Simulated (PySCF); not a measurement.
³³S chemical shifts

Relativity neglected, one averaged value for each set of equivalent atoms, in vacuum, a single conformation. GIAO PBE0/pcSseg-1 shieldings; geometry from GFN2-xTB; PySCF.

Shieldings were converted by a linear fit to measured shifts: ³³S (scatter 33.3 ppm rms vs sulfate, solution or neat liquid). Occasional misses reach two or three times the rms, and more in compound classes unlike the fitted ones.

(1) Give the ³³S shifts of `CC(=O)[C@@]1(C)CCC1=S`, `CCS(=O)CC`, `C[C@@]1(CCl)CCC1=S`.

(2) Order these by ³³S shift, lowest first.
A. C=CC[C@@H](CC)[S@@](C)=O
B. [SiH3]S[SiH3]
C. CC(=O)[C@@H]1CCC(=S)C1

Answers

(1) 
| compound | environment | δ (ppm) |
| --- | --- | --- |
| CC(=O)[C@@]1(C)CCC1=S | thione sulfur | 532 |
| CCS(=O)CC | sulfoxide sulfur | -5 |
| C[C@@]1(CCl)CCC1=S | thione sulfur | 579 |

(2) B (-644 ppm, sulfur bonded to 2 Si), A (-8 ppm, sulfoxide sulfur), C (543 ppm, thione sulfur).

Time and hardware: 6 timed runs behind this (PBE0/pcSseg-1 NMR shielding; inputs of 9 to 23 atoms) needed 5.5 s to 1.8 min of wall time each (median 46 s), on one thread of Arm Neoverse V1 or Intel Xeon at 2.5 GHz (where recorded). Some hosts were shared with other jobs, which can slow a run.
